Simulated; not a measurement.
A CCSD(T) single point on C10H7F3O2, SMILES `O=C(/C=C(\O)c1ccccc1)C(F)(F)F`.

```yaml
crystal:
  periodic: [false, false, false]
  atoms:
    - {symbol: O, position_ang: [-2.757607, -2.439874, 1.570714]}
    - {symbol: C, position_ang: [-1.647706, -1.967894, 1.651104]}
    - {symbol: C, position_ang: [-1.142281, -1.048790, 0.650156]}
    - {symbol: C, position_ang: [0.055033, -0.436156, 0.516761]}
    - {symbol: O, position_ang: [1.080631, -0.690080, 1.335435]}
    - {symbol: C, position_ang: [0.313513, 0.519562, -0.573397]}
    - {symbol: C, position_ang: [-0.676417, 1.399404, -1.007833]}
    - {symbol: C, position_ang: [-0.413525, 2.298522, -2.025753]}
    - {symbol: C, position_ang: [0.838522, 2.330881, -2.624123]}
    - {symbol: C, position_ang: [1.829323, 1.459322, -2.198929]}
    - {symbol: C, position_ang: [1.571341, 0.561382, -1.176657]}
    - {symbol: C, position_ang: [-0.795671, -2.373897, 2.883342]}
    - {symbol: F, position_ang: [-1.496767, -3.151987, 3.693316]}
    - {symbol: F, position_ang: [-0.412856, -1.300006, 3.583650]}
    - {symbol: F, position_ang: [0.296799, -3.050185, 2.514793]}
    - {symbol: H, position_ang: [-1.874135, -0.851327, -0.121841]}
    - {symbol: H, position_ang: [1.768379, -0.029289, 1.201490]}
    - {symbol: H, position_ang: [-1.645558, 1.391356, -0.523953]}
    - {symbol: H, position_ang: [-1.187356, 2.985046, -2.348232]}
    - {symbol: H, position_ang: [1.041410, 3.036113, -3.421430]}
    - {symbol: H, position_ang: [2.804529, 1.471030, -2.671046]}
    - {symbol: H, position_ang: [2.340999, -0.143432, -0.878965]}
basis:
  gaussian: {orbitals: def2-TZVPP}
correlation: {method: ccsd_t}
output: {orbitals: {seedname: orbitals}}
```

```sh
$ dft run in.yaml --threads 11 --pin off --events-out ev --progress --plain --max-ram 120832MiB --backend cuda --devices 0, --max-vram 75GiB
```

Log, shortened:

```
Functional definition: HF
3552 factors; integrals over basis functions are off by at most 9.5e-4 eV
mean field evaluation 1: about -22604.5035 eV, gradient 7.0e1 eV
mean field evaluation 2: about -22605.2871 eV, gradient 7.0e1 eV
mean field evaluation 4: about -22615.7304 eV, gradient 9.2e0 eV
mean field evaluation 8: about -22615.9888 eV, gradient 7.8e-1 eV
mean field evaluation 16: about -22615.9940 eV, gradient 2.6e-6 eV
mean field -22615.99395307 eV, -831.1224481039 hartree, gradient 2.6e-6 eV, S^2 0.000000; 0 other end points of the search recorded, 0 dependent functions left out; unrestricted orbitals would lower it
15 core orbitals not correlated: weight in the atoms' cores, before any rotation towards them, 1.000 or more for the frozen orbitals, at most 0.000 for the correlated occupied ones
reference -22615.99395307 eV, -831.1224481039 hartree; 40, 40 occupied and 508, 508 virtual orbitals, 3552 factors
second order -75.10243885 eV of doubles, -0.00000000 eV of singles
cycle   1  -73.53436811 eV  change     1.6e0 eV  update   2.0e-1
cycle   2  -75.35545563 eV  change    -1.8e0 eV  update   6.5e-2
cycle   3  -75.77646642 eV  change   -4.2e-1 eV  update   3.0e-2
cycle   4  -75.75138301 eV  change    2.5e-2 eV  update   8.9e-3
cycle   5  -75.73810064 eV  change    1.3e-2 eV  update   4.5e-3
cycle   6  -75.74333538 eV  change   -5.2e-3 eV  update   1.6e-3
cycle   7  -75.74391748 eV  change   -5.8e-4 eV  update   7.9e-4
cycle   8  -75.74297457 eV  change    9.4e-4 eV  update   3.3e-4
cycle   9  -75.74294361 eV  change    3.1e-5 eV  update   1.6e-4
cycle  10  -75.74330753 eV  change   -3.6e-4 eV  update   6.8e-5
cycle  11  -75.74309041 eV  change    2.2e-4 eV  update   3.3e-5
cycle  12  -75.74310623 eV  change   -1.6e-5 eV  update   1.6e-5
perturbative correction -3.48287378 eV, -0.1279932507 hartree
Total energy: -22695.21993307 eV, -834.0339491679 hartree
```

Run time 82 s (11 threads of an AMD EPYC 7R13 on a shared host and a whole NVIDIA H100 80 GB); peak host memory 5.7 GiB.

MP2 recovers 94.8 % of the CCSD(T) correlation energy and the triples give 4.4 %; T1 = 0.0133.
